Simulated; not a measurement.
A set of 12 reactions (ligand exchange), with CCSD(T)/CBS values in kJ/mol:

| reaction | ΔE |
| --- | --- |
| `NB[S][GeH3]` + `OC(O)F` → `OC(F)[O][GeH3]` + `NBS` | 12.7 |
| `CC[SiH](N)[SiH3]` + NH₃ → `N[SiH](N)[SiH3]` + `CC` | -63.9 |
| `P[SiH2]Cl` + H–F → `F[SiH2]P` + HCl | -30.8 |
| `[SiH3]BO[SiH3]` + `C=NCO` → `C=NCO[SiH3]` + `BO[SiH3]` | -112.2 |
| `[CH3][W]([NH2])(=[S])=[S]` + CH₃OH → `C[O][W]([NH2])(=[S])=[S]` + CH₄ | -113.6 |
| `CNBCl` + `OCF` → `CNBOCF` + HCl | -15.7 |
| `FC[S][AlH][F]` + H₂S → `[F][AlH][SH]` + `FCS` | 13.4 |
| `N=CC[SiH2][SiH3]` + `[CH3][AlH][OH]` → `[CH3][AlH][O][SiH2][SiH3]` + `CC=N` | -106.0 |
| `O[SiH2][BH][GeH3]` + CH₃SH → `CS[BH][GeH3]` + `O[SiH3]` | -132.8 |
| `[SiH3][SiH2]CS` + CH₃OH → `CO[SiH2]CS` + SiH₄ | -97.2 |
| `OC(O)C[SiH3]` + `OC1[SiH2]S1` → `[SiH3]OC1[SiH2]S1` + `CC(O)O` | -87.5 |
| `[CH3][GaH][NH2]` + HBr → `[NH2][GaH][Br]` + CH₄ | -149.3 |

Gas-phase electronic energies from the program, PBE0-D4/def2-TZVP geometries. CBS: MP2 limit from def2 TZ/QZ plus the TZ coupled-cluster correction, frozen cores. This one scheme is used for every species. DFT in def2-TZVPP. B3LYP here is the variant with VWN-RPA as its local correlation; programs differ in this. def2 core potentials past Kr. For Br, Ga, Ge, W outer-core shells are correlated without core-valence functions, which leaves a few kJ/mol of doubt a bond. Scalar relativity is left out up to krypton. One conformer a species, not always the lowest. Close contacts that the SMILES don't draw, and that count in the energies: Al···F 1.96 Å in `FC[S][AlH][F]`.

Problem. Give the mean, mean absolute and largest difference (level minus CCSD(T)/CBS, kJ/mol) for: ωB97X-V, ωB97M-V, B2PLYP, PBE, r2SCAN, PBE0, B3LYP, HF/def2-TZVPP, MP2/def2-TZVPP, SCS-MP2/def2-TZVPP, CCSD/def2-TZVPP, CCSD(T)/def2-TZVPP, HF/def2-QZVPP, MP2/CBS(def2). (Estimate.)

Solution. The calculation gave: 
```json
{"level": "ωB97X-V", "mean": "-1.6", "mean absolute": "3.0", "largest": "-8.4"}
{"level": "ωB97M-V", "mean": "-1.5", "mean absolute": "2.1", "largest": "-6.0"}
{"level": "B2PLYP", "mean": "-5.4", "mean absolute": "5.6", "largest": "-12.0"}
{"level": "PBE", "mean": "5.4", "mean absolute": "8.9", "largest": "22.3"}
{"level": "r2SCAN", "mean": "-2.0", "mean absolute": "4.3", "largest": "-15.2"}
{"level": "PBE0", "mean": "3.7", "mean absolute": "7.1", "largest": "16.1"}
{"level": "B3LYP", "mean": "-5.1", "mean absolute": "5.9", "largest": "-12.4"}
{"level": "HF/def2-TZVPP", "mean": "-13.2", "mean absolute": "15.0", "largest": "-26.7"}
{"level": "MP2/def2-TZVPP", "mean": "-2.9", "mean absolute": "4.0", "largest": "-12.1"}
{"level": "SCS-MP2/def2-TZVPP", "mean": "-5.1", "mean absolute": "5.3", "largest": "-12.0"}
{"level": "CCSD/def2-TZVPP", "mean": "-2.0", "mean absolute": "3.0", "largest": "-6.6"}
{"level": "CCSD(T)/def2-TZVPP", "mean": "-0.9", "mean absolute": "1.4", "largest": "-4.3"}
{"level": "HF/def2-QZVPP", "mean": "-13.9", "mean absolute": "15.7", "largest": "-28.7"}
{"level": "MP2/CBS(def2)", "mean": "-1.9", "mean absolute": "4.5", "largest": "-11.6"}
```

The largest T1 diagnostic in the set is 0.022, for `[CH3][W]([NH2])(=[S])=[S]` (customary mark 0.02).

CCSD(T)/CBS is a level of theory with its own doubt, and the functionals carry their triple-zeta basis error, so these figures describe this set and don't rank the functionals.

Wall times of runs on species here (2 to 16 atoms): PBE0-D4/def2-TZVPP single point (45 runs), 0.15 to 8 s each on 2 to 8 threads, plus one NVIDIA H100 GPU for one of the runs; B97M-V/def2-TZVPP single point (37 runs), 0.45 to 14 s each on 2 to 8 threads, plus one NVIDIA H100 GPU for one of the runs; wB97M-V/def2-TZVPP single point (45 runs), 0.55 to 23 s each on 2 to 8 threads, plus one NVIDIA H100 GPU for one of the runs; PBE0-D4/def2-TZVP relaxation (45 runs), 0.6 s to 2.1 min each on 2 to 8 threads, plus one NVIDIA H100 GPU for one of the runs; MP2/def2-QZVPP single point (34 runs), 4.2 to 49 s each on 2 to 8 threads, plus one NVIDIA H100 GPU for one of the runs; PBE0-D4/def2-TZVP vibrational analysis (37 runs), 1.2 s to 3.5 min each on 2 to 8 threads, plus one NVIDIA H100 GPU for one of the runs. They ran on various AMD EPYC, Arm Neoverse and Intel Xeon processors (where recorded). Some hosts and some GPUs were shared, so the times are rough. The program was a development build.
